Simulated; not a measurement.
Results of a calculation; reference values are marked as such.
Species: Rb+. Configuration: [Kr]. Code: a radial shooting solver on a logarithmic mesh with Libxc functionals. Model: non-relativistic Kohn-Sham, BLYP, spin-polarised, spherical densities, point nucleus; relativity is left out, which matters for an element this heavy.

Local quantities along the radius. ELF = 1/(1 + alpha^2) is the electron localisation function; alpha = (tau - tau_W)/tau_unif compares the Pauli kinetic energy density with that of the uniform gas (summed over spins).

```
   r/bohr * ELF (the largest magnitude, 1, reaches the edge; | marks zero)
 0.001359 |                                                      *
 0.001557 |                                                      *
 0.001769 |                                                      *
 0.002027 |                                                      *
 0.002304 |                                                      *
 0.002639 |                                                      *
    0.003 |                                                      *
 0.003437 |                                                      *
 0.003937 |                                                      *
 0.004475 |                                                      *
 0.005127 |                                                      *
 0.005827 |                                                      *
 0.006676 |                                                      *
 0.007588 |                                                      *
 0.008693 |                                                      *
  0.00996 |                                                      *
  0.01132 |                                                      *
  0.01297 |                                                      *
  0.01474 |                                                      *
  0.01689 |                                                      *
  0.01919 |                                                     *
  0.02199 |                                                     *
  0.02519 |                                                    *
  0.02863 |                                                   *
   0.0328 |                                               *
  0.03728 |                                          *
  0.04271 |                                 *
  0.04855 |                        *
  0.05562 |                  *
  0.06372 |               *
  0.07242 |                 *
  0.08297 |                       *
  0.09431 |                              *
    0.108 |                                     *
   0.1228 |                                         *
   0.1407 |                                          *
   0.1612 |                                       *
   0.1832 |                                *
   0.2099 |                      *
   0.2385 |               *
   0.2733 |              *
   0.3106 |                     *
   0.3559 |                               *
   0.4077 |                                       *
   0.4634 |                                          *
   0.5309 |                                         *
   0.6034 |                                      *
   0.6913 |                             *
   0.7857 |                  *
   0.9001 |          *
    1.031 |           *
    1.172 |                      *
    1.343 |                                     *
    1.526 |                                            *
    1.749 |                                              *
    1.987 |                                             *
    2.277 |                                         *
    2.609 |                                 *
    2.965 |                       *
    3.397 |           *
     3.86 |    *
    4.423 |*
    5.027 *
    5.759 *
```

On this mesh the ELF has minima near r = 0.064, 0.27, 0.90 bohr, which separate the shells, and maxima near 0.14 (0.78), 0.46 (0.77), 1.7 (0.85).

The run behind this took 0.22 s of wall time on one thread (processor not recorded).
